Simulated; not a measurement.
Fr, configuration [Rn] 7p1 (not the ground configuration).

All-electron calculation, scalar-relativistic Kohn-Sham, PBEsol, spin-polarised, spherical densities, point nucleus; open shells are filled with parallel spins first (spin-orbit coupling, left out, can overturn this in heavy ions). Program: a radial shooting solver on a logarithmic mesh with Libxc functionals.

Energy parts (eV):
part                       energy
total                  -659940.49
kinetic                 760390.44
electron-nucleus      -1658386.90
Hartree                 249530.67
exchange-correlation    -11474.71

Orbitals (lengths in bohr, moments of r in powers of bohr):
\begin{tabular}{lrrrr}
orbital & occ. & eigenvalue (eV) & <r> & <r^4> \\ \hline
1s up & 1 & -101388.2 & 0.01479 & 2.618e-07 \\
1s down & 1 & -101388.2 & 0.01479 & 2.618e-07 \\
2s up & 1 & -18549.09 & 0.06219 & 0.00003684 \\
2s down & 1 & -18549.09 & 0.06219 & 0.00003684 \\
2p up & 3 & -15674.43 & 0.05720 & 0.00003196 \\
2p down & 3 & -15674.43 & 0.05720 & 0.00003196 \\
3s up & 1 & -4576.423 & 0.1605 & 0.001309 \\
3s down & 1 & -4576.423 & 0.1605 & 0.001309 \\
3p up & 3 & -3766.695 & 0.1635 & 0.001507 \\
3p down & 3 & -3766.694 & 0.1635 & 0.001507 \\
3d up & 5 & -3005.024 & 0.1484 & 0.001158 \\
3d down & 5 & -3005.024 & 0.1484 & 0.001158 \\
4s up & 1 & -1107.936 & 0.3502 & 0.02744 \\
4s down & 1 & -1107.935 & 0.3502 & 0.02744 \\
4p up & 3 & -843.0196 & 0.3752 & 0.03743 \\
4p down & 3 & -843.0184 & 0.3752 & 0.03743 \\
4d up & 5 & -556.6327 & 0.3915 & 0.04842 \\
4d down & 5 & -556.6314 & 0.3915 & 0.04842 \\
4f up & 7 & -245.6758 & 0.3972 & 0.06425 \\
4f down & 7 & -245.6744 & 0.3972 & 0.06425 \\
5s up & 1 & -223.2415 & 0.7495 & 0.5583 \\
5s down & 1 & -223.2386 & 0.7495 & 0.5583 \\
5p up & 3 & -144.9539 & 0.8475 & 0.9438 \\
5p down & 3 & -144.9509 & 0.8475 & 0.9437 \\
5d up & 5 & -59.0635 & 1.035 & 2.347 \\
5d down & 5 & -59.0584 & 1.034 & 2.346 \\
6s up & 1 & -29.9910 & 1.760 & 17.72 \\
6s down & 1 & -29.9731 & 1.759 & 17.70 \\
6p up & 3 & -13.6535 & 2.241 & 50.40 \\
6p down & 3 & -13.6266 & 2.239 & 50.20 \\
7p up & 1 & -1.3857 & 7.896 & 7225 \\
\end{tabular}

The highest occupied level is 7p up at -1.386 eV. Summed over all electrons, <r^2> = 135.1 bohr^2, which gives a Langevin (diamagnetic) susceptibility term of -107 x 10^-6 cm^3/mol. Spin moment in Bohr magnetons: 1. The density falls to 0.001 e/bohr^3 at r = 4.34 bohr.

Run time: the run behind this took 0.36 s of wall time on one thread (processor not recorded).
